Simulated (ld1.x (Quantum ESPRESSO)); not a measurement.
Pseudopotential generation for antimony: RRKJ, PBE, fully relativistic.

* Element: antimony
* Generator: ld1.x (Quantum ESPRESSO) 7.5
* Type: norm-conserving RRKJ (Kleinman–Bylander form)
* Functional: PBE
* Relativity: fully relativistic
* Frozen core: [Kr]
* Valence charge: 15
* Reference configuration: 4d10 5s2 5p1 (charge +2)
* Partial waves: 5s (bound): rc 1.60 bohr; 5p (bound): rc 2.10 bohr; 4d (bound): rc 1.45 bohr
* Local potential: the d channel
* Core correction: none
* rho0: 0.01

Open shells are filled in proportion to 2j + 1 (rel_dist='average').

(1) Does this generation succeed?

Answers

(1) No. ld1.x (Quantum ESPRESSO) 7.5 stopped with "compute_chi: n is too large": the Bessel-function wave could not be built (negative determinant in compute_phi), and the routine for χ then failed on it.

Run time: the run behind this lasted 0.13 s of wall time on one thread (processor not recorded).
